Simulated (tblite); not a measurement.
Species: C₂H₉FOSi₂.
Atom-mapped SMILES: `[CH3:1][SiH2:2][O:3][Si@@H:4]([CH3:5])[F:6]` (hydrogens: H7, H8, H9 on C1; H10, H11 on Si2; H12 on Si4; H13, H14, H15 on C5)

Computed geometry: GFN2-xTB, gas phase.

Question: Give the optimised bond lengths and angles.

Answer: 
```
                  bond  length (pm)   order
                C1–Si2        189.4  single
                Si2–O3        163.2  single
                O3–Si4        160.7  single
                Si4–C5        188.7  single
                Si4–F6        161.5  single
   C1–H7, C1–H8, C1–H9        108.7  single
               Si2–H10        146.5  single
               Si2–H11        146.4  single
               Si4–H12        145.1  single
C5–H13, C5–H14, C5–H15        108.6  single
```

Bonds in one row agree within 1 pm and their mean is given. Orders are formal, as drawn. A selection of angles:
```
      angle  degrees
  Si2–C1–H7    111.5
   H7–C1–H8    107.8
  C1–Si2–O3    110.1
 C1–Si2–H10    111.9
 C1–Si2–H11    112.5
 O3–Si2–H10    105.5
 O3–Si2–H11    103.4
H10–Si2–H11    112.9
 Si2–O3–Si4    158.5
  O3–Si4–C5    110.0
  O3–Si4–F6    107.1
 O3–Si4–H12    108.7
  C5–Si4–F6    108.4
 C5–Si4–H12    117.2
 F6–Si4–H12    104.9
 Si4–C5–H13    110.9
 H13–C5–H14    107.6
```

Dihedral angles: C1–Si2–O3–Si4 26° (synperiplanar); Si2–O3–Si4–C5 -134° (anticlinal).

O3 (siloxane oxygen) is bent (angle 158.5°). Si2 (oxygen-bound silicon) is distorted tetrahedral (angles from 103.4° to 112.9°). Si4 (fluorine-bound silicon) is distorted tetrahedral (angles from 104.9° to 117.2°). The 2 O–Si bonds span 1.607 Å (O3–Si4, drawn single) to 1.632 Å (Si2–O3, drawn single), a spread of 0.025 Å.

Point group: C1 (no symmetry element, even within 0.4 Å). Its lowest GFN2-xTB frequency is 12i cm⁻¹, too small to tell a flat minimum from a shallow saddle. The numbers are those of one conformer.

Wall time of the runs with 15 atoms in the input: GFN2-xTB harmonic vibrations run, 0.42 s; GFN2-xTB geometry optimisation, 0.48 s. They ran on one thread of Arm Neoverse V2. The times give a sense of scale, and aren't a controlled comparison. The hosts were shared with other jobs, which can slow a run.
